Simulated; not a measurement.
Spin states of Ga(Me)2(NH2), started from a rough parent molecule geometry. Each multiplicity (1, 3) was relaxed separately from this start (or a copy with other small noise):

```xyz
12

Ga     0.1216    -0.0202     0.0748
C     -1.4036    -1.3980    -0.0403
H     -1.0597    -2.3342    -0.4626
H     -2.2135    -1.0413    -0.7081
H     -1.8001    -1.6004     0.9186
C      0.2446     1.7616    -0.8435
H      0.8843     1.6979    -1.7281
H      0.6029     2.5329    -0.1958
H     -0.7380     2.0551    -1.2629
N      1.4487    -0.4335     1.2457
H      2.2348     0.1420     1.3889
H      1.6779    -1.3619     1.6134
```

Charge 0. Energies are electronic, without zero-point terms. Runs at multiplicity 5 are not shown (unconverged, doubtful or too high), so this orders the listed states alone. The multiplicity alone is fixed; the spatial state is the one that the search reached.

Task: Give the order of the spin states from PBE0/def2-TZVP (unrestricted).

Result: Singlet < triplet. The singlet lies lowest; the triplet follows 74.5 kcal/mol above it.

```
state    ΔE (kcal/mol)  <S²>  point group                                        bonding  Hessian
-------  -------------  ----  -----------  ---------------------------------------------  -------
singlet            0.0  0.00          C2v                    same bonds, trigonal planar  minimum
triplet           74.5  2.01           C1  same bonds, pyramidal, angles summing to 302°  minimum
```

- singlet: distances Ga1–C2 1.968 Å, Ga1–C6 1.968 Å, Ga1–N10 1.825 Å; angles at Ga1 117, 117, 126°.
- triplet: distances Ga1–C2 2.266 Å, Ga1–C6 2.012 Å, Ga1–N10 1.911 Å; angles at Ga1 87, 100, 114°.
